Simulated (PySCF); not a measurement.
## At⁴⁰⁺: fine-structure interval

At⁴⁰⁺ [Kr] 4d9 [4d3/2^4 4d5/2^5, M_J = 5/2] → At⁴⁰⁺ [Kr] 4d9 [4d3/2^3 4d5/2^6, M_J = 3/2], as a difference of total energies. Computed with PySCF 2.14 in an even-tempered Gaussian basis (16 s from 4.8 bohr⁻², ratio 2.8; 14 p from 6.2 bohr⁻², ratio 2.8; 9 d from 6.2 bohr⁻², ratio 2.8; 3 f from 28 bohr⁻², ratio 3), with the two-component X2C-1e Hamiltonian. Correlated levels: [Ar] 3d10 frozen; the 90 highest virtual spinors dropped. "Screened" scales the spin-orbit matrix elements by Boettger's factors to mimic the two-electron term; Breit and QED terms are absent.

```json
{"method": "GHF (screened spin-orbit)", "fine-structure interval (cm⁻¹)": "298990"}
{"method": "GMP2 (screened spin-orbit)", "fine-structure interval (cm⁻¹)": "299520"}
{"method": "GHF (bare spin-orbit)", "fine-structure interval (cm⁻¹)": "339360"}
```
